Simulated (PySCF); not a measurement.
The aim was a calculation of methylsilane (CH6Si), singlet, at a GFN2-xTB geometry with PySCF with PBE0/6-31G*, IEF-PCM(water).

The PySCF input:
```python
from pyscf import gto, scf, dft, solvent

mol = gto.M(
    atom='''
C    -0.012982    0.003921   -1.250229
Si    0.006698   -0.002023    0.645100
H    -0.011472   -1.007123   -1.648301
H    -0.896506    0.506413   -1.634364
H     0.856732    0.516187   -1.652539
H     0.004136    1.376816    1.139467
H    -1.179771   -0.700412    1.145246
H     1.210993   -0.687083    1.120463
''',
    basis='6-31g*',
    charge=0,
    spin=0,
    verbose=4,
)

mf = dft.RKS(mol)
mf.xc = 'pbe0'
mf = mf.PCM()
mf.with_solvent.method = 'IEFPCM-SMD'
mf.with_solvent.eps = 78.3553
mf.kernel()
```

The log (banner, timings and long lists left out):

```
DIIS = <class 'pyscf.scf.diis.CDIIS'>
diis_start_cycle = 1
diis_space = 8
diis_damp = 0
SCF conv_tol = 1e-09
SCF conv_tol_grad = None
SCF max_cycles = 50
direct_scf = True
direct_scf_tol = 1e-13
XC library pyscf.dft.libxc version 7.1.2
    S. Lehtola, C. Steigemann, M. J. T. Oliveira, and M. A. L. Marques,  SoftwareX 7, 1–5 (2018)
XC functionals = pbe0
    C. Adamo and V. Barone,  J. Chem. Phys. 110, 6158 (1999)
    M. Ernzerhof and G. E. Scuseria,  J. Chem. Phys. 110, 5029 (1999)
radial grids:
    Treutler-Ahlrichs [JCP 102, 346 (1995); DOI:10.1063/1.469408] (M4) radial grids

becke partition: Becke, JCP 88, 2547 (1988); DOI:10.1063/1.454033
pruning grids: <function nwchem_prune>
grids dens level: 3
symmetrized grids: False
atomic radii adjust function: <function treutler_atomic_radii_adjust>
small_rho_cutoff = 0
******** <class 'pyscf.solvent.pcm.PCM'> (In testing) ********

WARN: PCM is an experimental feature. It is still in testing.
Features and APIs may be changed in the future.

lebedev_order = 29 (302 grids per sphere)
eps = 78.3553
frozen = False
Set gradient conv threshold to 3.16228e-05
Initial guess from minao.
tot grids = 92152
Traceback (most recent call last):
  File "input.py", line 25, in <module>
  File "<string>", line 2, in kernel
  File "site-packages/pyscf/scf/hf.py", line 2099, in scf
  File "site-packages/pyscf/scf/hf.py", line 132, in kernel
  File "site-packages/pyscf/solvent/_attach_solvent.py", line 88, in get_veff
  File "site-packages/pyscf/solvent/ddcosmo.py", line 764, in kernel
  File "site-packages/pyscf/solvent/pcm.py", line 470, in _get_vind
  File "site-packages/pyscf/solvent/pcm.py", line 445, in build
RuntimeError: Unknown implicit solvent model: IEFPCM-SMD
```

What went wrong, and how is it mended?

The model's name is misspelt. The program stops before any SCF cycle: `RuntimeError: Unknown implicit solvent model: IEFPCM-SMD`. Mend: 'IEF-PCM'.
```diff
 mf = mf.PCM()
-mf.with_solvent.method = 'IEFPCM-SMD'
+mf.with_solvent.method = 'IEF-PCM'
 mf.with_solvent.eps = 78.3553
```
The mended run converges to -331.00247 Eh.
